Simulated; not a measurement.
CH6OSSn can be A, `O[CH2][SnH2][SH]`, or B, `SC[O][SnH3]`.

Program: an electronic-structure code. Geometries: PBE0-D4/def2-TZVP. ΔE: electronic, gas phase. CBS: MP2 limit from def2 TZ/QZ plus the TZ coupled-cluster correction, frozen cores. Functionals use def2-TZVPP. B3LYP here is the variant with VWN-RPA as its local correlation; programs differ in this. def2 core potentials past Kr. For Sn outer-core shells are correlated without core-valence functions, which leaves a few kJ/mol of doubt a bond. Each species was taken in one conformer, which may not be the lowest.

A:

Z-matrix (Å, degrees):
```
C
Sn 1 2.174
O 1 1.404 2 109.8
H 1 1.097 2 108.7 3 123.5
H 1 1.091 2 109.7 3 -118.4
S 2 2.427 1 99.5 3 -33.6
H 2 1.708 1 115.6 3 -147.2
H 2 1.706 1 114.8 3 80.9
H 3 0.967 1 108.4 2 46.2
H 6 1.343 2 93.6 1 93.3
```

B:

```xyz
10

S    -1.3574    0.6857    1.2778
C    -1.2687    0.1425   -0.4645
O    -0.1913   -0.6604   -0.7664
Sn    1.6188   -0.1519   -0.1130
H    -1.5463   -0.5370    1.8015
H    -2.1903   -0.3939   -0.7037
H    -1.2703    1.0921   -1.0189
H     1.8568   -0.7622    1.4568
H     2.5926   -0.9593   -1.2541
H     1.7562    1.5444   -0.2154
```

Task: Which is lower in electronic energy at CCSD(T)/CBS, and by how much? (Estimate.)

Result: The calculation gave: A, by 12.1 kcal/mol.

Task: Give E(B) − E(A) in kcal/mol with PBE0-D4, MP2/def2-TZVPP, r2SCAN-D4, CCSD(T)/def2-TZVPP, PBE-D4, B3LYP, CCSD/def2-TZVPP. (Estimate.)

Result: Computed: PBE0-D4 12.5, MP2/def2-TZVPP 12.1, r2SCAN-D4 11.0, CCSD(T)/def2-TZVPP 11.2, PBE-D4 12.1, B3LYP 11.4, CCSD/def2-TZVPP 11.3. None reverses the order clearly.

Largest T1 diagnostic: 0.014.

In def2-TZVPP, CCSD(T) changes the Hartree–Fock value by +1.8 kcal/mol (the triples alone add −0.1 kcal/mol) and MP2 changes it by +2.8 kcal/mol.

Wall times of runs on species here (10 atoms): PBE-D4/def2-TZVPP single point (2 runs), 2.5 s each; PBE0-D4/def2-TZVPP single point (2 runs), 2.9 to 3.2 s each; r2SCAN-D4/def2-TZVPP single point (2 runs), 4.8 to 5.5 s each; PBE0-D4/def2-TZVP relaxation (2 runs), 28 to 43 s each; CCSD(T)/def2-TZVPP single point (2 runs), 2.9 min each. They ran on 4 threads of Arm Neoverse V1 or Arm Neoverse V2. The hosts were shared, and the program was a development build.
